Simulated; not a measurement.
Results of a calculation; reference values are marked as such.
Charge is removed step by step from the 6s level of neutral americium, starting from [Rn] 5f7 7s2. Code: a radial shooting solver on a logarithmic mesh with Libxc functionals. Model: scalar-relativistic Kohn-Sham, PBE, spin-unpolarised, spherical densities, finite nucleus; Fermi nuclear charge, rms radius 5.9048 fm.

removed (e),E - E(0) (eV),eigenvalue (eV),E minus straight line (eV)
0,0.000,-50.681,0.000
0.125,6.403,-51.917,-0.582
0.25,12.964,-53.198,-1.007
0.375,19.687,-54.516,-1.269
0.5,26.578,-55.869,-1.364
0.625,33.639,-57.252,-1.288
0.75,40.875,-58.662,-1.038
0.875,48.289,-60.098,-0.609
1,55.884,-61.557,0.000

Removing the whole electron costs 55.884 eV by Delta-SCF, against 50.681 eV from minus the eigenvalue at the starting occupation. Slater's transition state (half an electron removed) gives 55.869 eV. Integrating minus the eigenvalue over the occupation (Janak's theorem) gives 55.951 eV. In this scalar-relativistic scheme the density is built from large components alone, so the theorem holds only approximately. The mean slope of the eigenvalue, de/dn, is 10.9 eV per electron.

Timing: 9 timed runs behind this needed 0.24 to 0.25 s of wall time each (median 0.24 s), on one thread (processor not recorded).
